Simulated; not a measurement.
A set of 12 reactions (group exchange), with CCSD(T)/CBS values in kJ/mol:

| reaction | ΔE |
| --- | --- |
| `[CH3][Ga]([NH2])[NH2]` + `CCN(C)C` → `C[N](C)[Ga]([NH2])[NH2]` + `CCC` | -41.9 |
| `BCC(C)O` + BH₃ → `BCC(B)O` + CH₄ | -31.1 |
| `[F][GeH2][SiH2]S` + `CC=O` → `C[C](=O)[GeH2][F]` + `[SiH3]S` | 27.8 |
| `C=CCCS` + CH₃NH₂ → `NCCS` + `C=CC` | -14.0 |
| `C=C(O)OC` + `B[CH2][GeH3]` → `B[CH](C)[GeH3]` + `C=C(O)O` | -30.8 |
| `CCCCC(C)(C)C` + `C[O][GeH]([F])[F]` → `CC[O][GeH]([F])[F]` + `CCCCC(C)C` | 0.6 |
| `O[SiH](O)[Si](F)(F)F` + `ClCI` → `O[SiH](O)CCl` + `F[Si](F)(F)I` | -152.2 |
| `[AlH2][GeH3]` + `[SiH3]B1C[SiH2]1` → `[AlH2][CH]1[SiH2]B1[SiH3]` + GeH₄ | -67.5 |
| `C=C(C)[SeH]` + `C=C(F)[SiH3]` → `C=C(F)[SiH2][SeH]` + `C=CC` | -98.8 |
| `[CH3][Ga]([CH3])[TeH]` + `[SiH3]C(Cl)Cl` → `[SiH3]C(Cl)(Cl)[TeH]` + `[CH3][GaH][CH3]` | 169.2 |
| `[NH2][Ge]([F])([F])[F]` + `CC(C)C` → `C[C](C)(C)[Ge]([F])([F])[F]` + NH₃ | 8.9 |
| `[CH3][GeH]([OH])[Cl]` + `OC(F)(F)Cl` → `[CH3][GeH]([OH])[F]` + `OC(F)(Cl)Cl` | 35.2 |

Calculated with an electronic-structure code (gas phase, PBE0-D4/def2-TZVP geometries, no zero-point term in ΔE). CCSD(T)/CBS is the MP2 limit (def2-TZVPP, def2-QZVPP) plus CCSD(T) − MP2 in def2-TZVPP, frozen cores. This one scheme is used for every species. DFT in def2-TZVPP. B3LYP here is the variant with VWN-RPA as its local correlation; programs differ in this. def2 core potentials past Kr. For Ga, Ge, I, Se, Te outer-core shells are correlated without core-valence functions, which leaves a few kJ/mol of doubt a bond. Scalar relativity is left out up to krypton. One conformer a species, not always the lowest. Close contacts that the SMILES don't draw, and that count in the energies: H···Al 1.99 Å in `[AlH2][CH]1[SiH2]B1[SiH3]`.

Task: Give the mean, mean absolute and largest difference (level minus CCSD(T)/CBS, kJ/mol) for: r2SCAN-D4, PBE0-D4, B3LYP-D4, B2PLYP, PBE, r2SCAN, PBE0, B3LYP, HF/def2-TZVPP, SCS-MP2/def2-TZVPP, CCSD/def2-TZVPP, HF/def2-QZVPP, MP2/def2-QZVPP, SCS-MP2/def2-QZVPP. (An estimate is asked.)

Result: Computed: 
```csv
level,mean,mean absolute,largest
r2SCAN-D4,-0.6,3.8,-10.5
PBE0-D4,1.5,4.3,8.7
B3LYP-D4,2.0,4.1,10.2
B2PLYP,2.2,5.0,12.9
PBE,1.4,6.5,18.5
r2SCAN,-0.4,4.3,-10.7
PBE0,2.4,6.5,13.2
B3LYP,3.8,7.9,16.1
HF/def2-TZVPP,8.6,16.5,38.2
SCS-MP2/def2-TZVPP,1.3,3.4,9.8
CCSD/def2-TZVPP,3.1,4.3,10.6
HF/def2-QZVPP,8.2,16.2,39.2
MP2/def2-QZVPP,-1.8,3.3,-8.8
SCS-MP2/def2-QZVPP,0.2,3.1,7.5
```

The largest T1 diagnostic in the set is 0.015, for `[AlH2][CH]1[SiH2]B1[SiH3]` (customary mark 0.02).

CCSD(T)/CBS is a level of theory with its own doubt, and the functionals carry their triple-zeta basis error, so these figures describe this set and don't rank the functionals.

Wall times of runs on species here (4 to 26 atoms): PBE0-D4/def2-TZVPP single point (47 runs), 0.25 to 24 s each on 2 to 6 threads, plus one NVIDIA H100 GPU for 6 of the runs; r2SCAN-D4/def2-TZVPP single point (47 runs), 0.6 to 19 s each on 2 to 6 threads, plus one NVIDIA H100 GPU for 6 of the runs; PBE0-D4/def2-TZVP relaxation (47 runs), 0.85 to 81 s each on 2 to 6 threads, plus one NVIDIA H100 GPU for 7 of the runs; PBE0-D4/def2-TZVP vibrational analysis (34 runs), 1.7 s to 4.6 min each on 2 to 4 threads, plus one NVIDIA H100 GPU for 3 of the runs. They ran on various AMD EPYC, Arm Neoverse and Intel Xeon processors (where recorded). Some hosts and some GPUs were shared, so the times are rough. The program was a development build.
